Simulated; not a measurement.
Task: Spin polarisation of the 4f13 shell in Tm. Start: [Xe] 4f(up 6.5, down 6.5) 6s2; electrons of 4f are moved from spin down to spin up, other shells keep equal spins. Method: scalar-relativistic Kohn-Sham, BLYP, spin-polarised, spherical densities, finite nucleus; Fermi nuclear charge, rms radius of each element as measured or else 0.836 A^(1/3) + 0.57 fm; computed with a radial shooting solver on a logarithmic mesh with Libxc functionals. Estimate the energy gained and the exchange splitting at a moment of 1 Bohr magnetons.

Result: At moment 1 the spin-polarisation energy is -0.190 eV and the 4f exchange splitting 0.759 eV, that is 0.759 eV per Bohr magneton; E = -I m^2/4 would give I = 0.760 eV.

Cost: two timed runs behind this needed 0.86 s of wall time each, on one thread (processor not recorded).
